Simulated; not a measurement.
Effect of the nuclear size on the fermium ion Fm+, [Rn] 5f12 7s1. Method: Dirac Kohn-Sham, BLYP, spin-unpolarised, spherical densities, finite nucleus; open shells are shared between the two j in proportion to 2j + 1; Fermi nuclear charge, rms radius 5.89 fm; computed with a radial shooting solver on a logarithmic mesh with Libxc functionals. The rms radius is varied about that value; shifts are against it.

rms radius (fm),total energy shift (eV),density at nucleus (e/bohr^3),1s1/2 shift (meV),2s1/2 shift (meV),5p1/2 shift (meV),6s1/2 shift (meV),6p1/2 shift (meV),7s1/2 shift (meV),7p1/2 (empty) shift (meV)
4.8082,-272,1.401e+07,-103000,-18900,-32.2,-66.7,-3.25,-5.60,0.638
5.4968,-100,1.277e+07,-37700,-6960,-11.9,-24.5,-1.20,-2.06,0.234
5.8852,0,1.218e+07,0.000,0.000,0.000,0.000,0.000,0.000,0.000
6.3501,123,1.155e+07,46200,8510,14.6,30.0,1.48,2.52,-0.286
6.9916,297,1.081e+07,112000,20600,35.5,72.5,3.59,6.08,-0.689

Slopes of the eigenvalues against <r^2> in GHz/fm^2, as finite differences over the two radii next to the reference (eigenvalue slopes, not the field-shift constants of lines): 1s1/2 2010000, 2s1/2 370000, 5p1/2 634, 6s1/2 1300, 6p1/2 64.1, 7s1/2 109, 7p1/2 (empty) -12.4.

Cost: 5 timed runs behind this took 0.23 to 0.24 s of wall time each (median 0.23 s), on one thread (processor not recorded).
